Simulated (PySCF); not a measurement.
Structure from NMR data

The spectra below were simulated for a compound C$_{7}$H$_{10}$OSi.

¹H NMR (300 MHz, computed): δ 6.43 (s, 1H), 5.95 (m, 1H), 5.65 (m, 1H), 5.54 (m, 1H), 4.08 (m, 2H), 3.30 (d, 2H), 1.85 (m, 2H).

¹³C{¹H} NMR (computed): δ 235.7 (C), 184.3 (C), 147.8 (CH), 145.3 (CH), 125.9 (CH2), 50.0 (CH2), 15.3 (CH2).

[PySCF 2.14.0 with density-fitted response routines: geometry: GFN2-xTB; NMR shieldings at PBE0/pcSseg-1/GIAO; averaged over atoms made equivalent by symmetry, fast rotation or ring inversion; in vacuum; no relativistic terms; one conformer]

Shifts are taken against calculated references (same method and geometry level): ¹H (σref 31.72) and ¹³C (σref 186.93) against TMS.

Task: Which candidate is it?
A. C=CCC1=CC(=O)[SiH2]C1
B. O=CC1=C[SiH2][C@H]2C[C@@H]1C2
C. c1coc([C@@H]2CC[SiH2]2)c1
D. [SiH3]c1cc(C2CC2)co1

Result: A. 

1. The formula gives 4 degrees of unsaturation (1 ring in the answer).
2. 7 carbon signals for 7 carbons: no two carbons are equivalent.
3. Carbon types of the structure: 2 × C, 2 × CH, 3 × CH2, leaving 2 H on heteroatoms.
4. δC 235.7: carbonyl carbon.
5. δC 184.3: β carbon of a C=C–C=O unit; conjugation with the carbonyl draws π density from the β position.
6. δC 147.8: α carbon of a C=C–C=O unit; the olefinic region.
7. δC 145.3: alkene CH; the olefinic region.
8. δC 125.9: terminal =CH2 carbon; an sp2 carbon of a C=C bond.

The others: O=CC1=C[SiH2][C@H]2C[C@@H]1C2 would give 6 carbon signals, not 7; [SiH3]c1cc(C2CC2)co1 would give 6 carbon signals, not 7; c1coc([C@@H]2CC[SiH2]2)c1 would give 10 signals for carbon-bound and other non-exchanging H, not 7.

Shifts are as computed. Against solution values, carbons near 30 ppm lie about +3 ppm off and those near 130 ppm about +5 ppm. Of 1211 compounds with measured shifts, 218 miss one by over three times the rms of a fit or turn the order of signals round; such compounds aren't used in these exercises. Multiplicities follow the n + 1 count of equivalent neighbours, as no J values were calculated; m marks all less simple cases, F and P coupling included.

Cost: 4 timed runs behind this (PBE0/pcSseg-1 NMR shielding; inputs of 19 atoms) took 35 to 80 s of wall time each, on one thread of Arm Neoverse N1 or Intel Xeon 6975P-C. The hosts were shared, so the times are rough.
